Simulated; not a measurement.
The nuclear charge of neutral nobelium is varied continuously with 102 electrons held in [Rn] 5f14 7s2. Calculated with a radial shooting solver on a logarithmic mesh with Libxc functionals: Dirac Kohn-Sham, PBE, spin-unpolarised, spherical densities, finite nucleus; Fermi nuclear charge, rms radius 5.9 fm (estimated from 0.836 A^(1/3) + 0.57 fm). By the Hellmann-Feynman theorem dE/dZ = E(electron-nucleus)/Z, the electronic potential at the nucleus (averaged over a nucleus of fixed radius).

| Z | E (hartree) | E(electron-nucleus)/Z (hartree) | HOMO | e(HOMO) (eV) | <r> HOMO (bohr) |
|---|---|---|---|---|---|
| 101.8 | -36568.5111 | -954.170 | 5f7/2 | -2.320 | 1.108 |
| 102 | -36759.7157 | -957.878 | 7s1/2 | -4.137 | 3.768 |
| 102.2 | -36951.6630 | -961.597 | 7s1/2 | -5.451 | 3.619 |
| 102.4 | -37144.3553 | -965.328 | 7s1/2 | -6.845 | 3.491 |
| 102.6 | -37337.7950 | -969.072 | 7s1/2 | -8.312 | 3.378 |
| 102.8 | -37531.9849 | -972.829 | 7s1/2 | -9.846 | 3.277 |
| 103 | -37726.9276 | -976.601 | 7s1/2 | -11.443 | 3.186 |

The central difference of E at Z = 102 is -957.880 hartree, to compare with the third column; the second derivative is -18.6 hartree.

Run times: 7 timed runs behind this took 0.22 to 0.44 s of wall time each (median 0.22 s), on one thread (processor not recorded).
